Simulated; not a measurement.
Harmonic frequencies (cm⁻¹) at PBE0-D4/def2-TZVP from the program: 94, 125, 126, 142, 201, 217, 385, 398, 539, 541, 551, 577, 662, 1015, 1199, 1408, 1415, 3023, 3113, 3123, 3678.

Each molecule was computed in one conformer, which needn't be the lowest.

Task: Which molecule is it?
A. `[NH]=[Ta]([NH2])([OH])[F]`
B. `[NH2][Ta]([NH2])(=[O])[F]`
C. `[CH3][Ta]([OH])([F])=[S]`
D. `[CH3][Ta](=[NH])([Cl])[Cl]`

Result: D.

Wall times of runs on species here: PBE0-D4/def2-TZVP vibrational analysis (4 runs), 89 s to 16 min each. They ran on 2 to 4 threads of Arm Neoverse N1 (where recorded). Some shared hosts; development build.
